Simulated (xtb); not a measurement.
MoO$_{3}$, triplet, at a GFN2-xTB geometry (such geometries of metal compounds can be far from the true shape) (the triplet is an excited state: the ground state of this d⁰ Mo(VI) molecule is a closed-shell singlet).

Input for xtb:
```
$ xtb mol.xyz --gfn 2 --uhf 2 --etemp 5000 --json

# file mol.xyz
4

Mo    -0.00000000    -0.00000000    -0.00000000
O     -1.13275813    -1.19874541    -0.10089366
O     -0.10242080     1.31893326    -0.99006873
O      1.23517894    -0.12018786     1.09096239
```

### Question
What total energy (a free energy at this electronic temperature) does GFN2-xTB in xtb give?

### Answer
-14.2169 Eh

### Question
Predict the partial charges in atom order from GFN2-xTB.

### Answer
Mo1 1.12, O2 -0.37, O3 -0.37, O4 -0.37

### Question
Give the dipole moment at the level GFN2-xTB.

### Answer
0.00 D, by symmetry: this geometry is planar with three equivalent oxygens. The ground-state molecule is pyramidal and has a dipole.
